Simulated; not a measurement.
Born–Oppenheimer molecular dynamics of C₄H₁₂FGa (18 atoms, charge 0, multiplicity 1). It starts at the highest image of a converged band. Of that band: A structure lower than the last end lies on the path between it and the top, so the climb from that side starts below the end, which may itself be a saddle point or a shallow side well. A vibrational analysis at the climbing image gives one clearly imaginary mode, 228i cm⁻¹: a first-order saddle point.

Theory: RKS PBE/def2-SVP.

```
ensemble                      : NVE (velocity Verlet)
time step                     : 0.5 fs
steps asked                   : 200
starting velocities drawn for : 300 K
seed                          : 4399
```

First frame:

```xyz
18
Properties=species:S:1:pos:R:3
Ga 0.089 0.180 0.227
C 0.246 0.246 2.257
H -0.358 -0.551 2.768
H 1.298 0.067 2.569
C -0.244 1.603 2.796
H -0.178 1.673 3.903
H 0.360 2.440 2.388
H -1.300 1.802 2.516
C 1.711 0.259 -0.925
H 1.559 -0.516 -1.708
H 1.639 1.220 -1.480
C 3.085 0.107 -0.238
H 3.662 -0.748 -0.646
H 3.719 1.008 -0.375
H 3.018 -0.058 0.858
H -1.368 0.441 -0.355
F -0.129 -2.105 0.698
H -0.148 -1.704 1.565
```

(1) What does the run give?

(2) What happens to the structure?

(3) How do temperature and energy run in time?

Answers

(1) The run went to its last step.

```json
{
 "steps done": "200",
 "time covered": "100 fs",
 "mean temperature over the second half": "167 K",
 "spread of the potential energy over the second half": "4.3 meV per atom",
 "mean potential energy of the second half above the start": "15.5 meV per atom"
}
```

The conserved energy stayed within 0.26 meV per atom of its start (net change 0.14 meV per atom), so the integration is sound. A run of 0.1 ps of so small a system gives no equilibrium averages. The orbitals stay closed-shell, which can raise the energy where a bond breaks towards radicals; this wasn't checked here.

(2) Between its relaxed ends the band would form Ga1–F17, C2–H18 and break Ga1–C2, F17–H18. These pairs go: Ga1–F17 2.34 → 2.41 Å, C2–H18 2.11 → 3.00 Å, Ga1–C2 2.04 → 2.03 Å, F17–H18 0.96 → 0.99 Å. In the last frame they stand as before the step (other bonds may differ from the relaxed reactants and products). It ends as C4H11Ga + FH. Pairs count as bonded within 1.25 times the sum of covalent radii (0.12 Å more for H–H). Another seed would give other details.

(3) 
```csv
time (fs),T (K),potential energy less start (eV),conserved less start (meV/atom)
0,300,0.000,0.00
8,123,0.369,0.22
16,160,0.293,0.15
24,176,0.258,0.10
32,185,0.240,0.07
40,183,0.244,0.10
48,187,0.237,0.17
56,194,0.222,0.15
64,157,0.299,0.22
72,219,0.170,0.11
80,118,0.379,0.13
88,155,0.301,0.03
96,152,0.309,0.12
```

Time of the run: 13 min on 4 threads of Arm Neoverse N1, with other jobs on the host, peak memory 0.25 GiB.
